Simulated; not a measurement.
Two isomers of CH8OSi3: A = `[SiH3][SiH]1C[SiH2]O1`, B = `C1O[SiH2][SiH2][SiH2]1`.

Computed with an electronic-structure code on PBE0-D4/def2-TZVP structures; ΔE is electronic, products minus reactants. CCSD(T)/CBS is the MP2 limit (def2-TZVPP, def2-QZVPP) plus CCSD(T) − MP2 in def2-TZVPP, frozen cores. Functionals use def2-TZVPP.

A:

Z-matrix (Å, degrees):
```
Si
C 1 1.894
Si 1 2.487 2 48.7
Si 1 2.342 2 116.5 3 115.9
O 1 1.683 2 90.8 3 0.4
H 1 1.490 2 114.0 3 -113.1
H 2 1.090 1 115.5 3 115.2
H 2 1.090 1 116.0 3 -114.7
H 3 1.485 1 125.2 2 95.2
H 3 1.485 1 124.8 2 -95.7
H 4 1.489 1 109.4 2 74.6
H 4 1.487 1 111.3 2 -165.2
H 4 1.489 1 109.8 2 -44.5
```

B:

Z-matrix (Å, degrees):
```
C
Si 1 1.917
O 1 1.422 2 110.7
H 1 1.098 2 110.0 3 122.8
H 1 1.093 2 111.0 3 -119.3
Si 2 2.342 1 99.0 3 -35.4
H 2 1.488 1 110.9 3 -158.3
H 2 1.488 1 109.8 3 81.1
Si 3 1.660 1 120.5 2 52.9
H 6 1.486 2 113.8 1 128.5
H 6 1.487 2 113.8 1 -104.4
H 9 1.492 3 110.7 1 79.9
H 9 1.483 3 106.5 1 -161.6
```

Question: Which is lower in electronic energy at CCSD(T)/CBS, and by how much? (Estimate.)

Answer: Computed: A, by 154.4 kJ/mol.

Question: Give E(B) − E(A) in kJ/mol with BLYP-D4, CCSD/def2-TZVPP, r2SCAN-D4, ωB97M-V, CCSD(T)/def2-TZVPP, PBE0-D4, MP2/def2-TZVPP. (An estimate is asked.)

Answer: Computed: BLYP-D4 136.5, CCSD/def2-TZVPP 155.1, r2SCAN-D4 147.0, ωB97M-V 155.3, CCSD(T)/def2-TZVPP 152.2, PBE0-D4 137.1, MP2/def2-TZVPP 166.1. None reverses the order clearly.

Question: Does the order hold for the free energy at 298.15 K (harmonic terms from PBE0-D4)? (An estimate is asked.)

Answer: Computed: Yes: G(B) − G(A) = +159.5 kJ/mol.

Largest T1 diagnostic: 0.014.

From r2SCAN to r2SCAN0 (25 % exact exchange), in def2-TZVPP and without D4, E(B) − E(A) moves by +3.8 kJ/mol. Leaving LDA and LC-ωPBE aside and taking each functional with its dispersion term where it has one, the values, not all of them listed here, spread over 27.2 kJ/mol, from revPBE-D4 to ωB97M-V. LDA lies −6.1 kJ/mol from PBE without D4.

Wall times of runs on species here (13 atoms): BLYP-D4/def2-TZVPP single point (2 runs), 2.7 to 3.1 s each; revPBE-D4/def2-TZVPP single point (2 runs), 2.9 to 4.2 s each; PBE0-D4/def2-TZVPP single point (2 runs), 4.8 to 6.5 s each; wB97M-V/def2-TZVPP single point (2 runs), 14 to 17 s each; PBE0-D4/def2-TZVP relaxation (2 runs), 42 to 47 s each; PBE0-D4/def2-TZVP vibrational analysis (2 runs), 3.9 to 4.6 min each. They ran on 4 threads of Arm Neoverse V2 or Intel Xeon Platinum 8375C. The hosts were shared with other jobs. The program was a development build.
